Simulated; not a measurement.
Isolated molecules relaxed with PBE0-D4/def2-TZVP; ΔE leaves out vibrations. CBS: MP2 limit from def2 TZ/QZ plus the TZ coupled-cluster correction, frozen cores. This one scheme is used for every species. Double bonds are as drawn, so ΔE can hold a change between cis and trans. DFT in def2-TZVPP. One conformer a species, not always the lowest.

`N/C([SiH3])=C\O` + `C=N` → `C=N/C([SiH3])=C\O` + NH₃  (substitution at a C–N bond)

```
            species  PBE energy (Eh)
  `N/C([SiH3])=C\O`       -499.56054
              `C=N`        -94.54683
`C=N/C([SiH3])=C\O`       -537.59676
                NH₃        -56.51059
```

Problem. Work out ΔE.

Solution. ΔE = (-537.59676) + (-56.51059) − (-499.56054) − (-94.54683) = 0.00002 Eh = +0.1 kJ/mol. CCSD(T)/CBS gives -3.0 kJ/mol.

Largest T1 diagnostic among the species: 0.013.

The D4 term adds −4.2 kJ/mol with B3LYP and −2.5 kJ/mol with PBE0; it sums over pairs of atoms, weighted by their polarisabilities, and B3LYP, whose exchange is more repulsive, gets the larger term. In def2-TZVPP, CCSD(T) changes the Hartree–Fock value by −4.5 kJ/mol (the triples alone add −1.3 kJ/mol) and MP2 changes it by −9.8 kJ/mol.

B3LYP here is the variant with VWN-RPA as its local correlation; programs differ in this.

Wall times of runs on species here (4 to 13 atoms): PBE0-D4/def2-TZVPP single point (4 runs), 0.46 to 4.2 s each; CCSD(T)/def2-TZVPP single point (4 runs), 1.6 s to 7.5 min each. They ran on 2 to 4 threads of various AMD EPYC, Arm Neoverse and Intel Xeon processors (where recorded). Some hosts were shared, and the program was a development build.
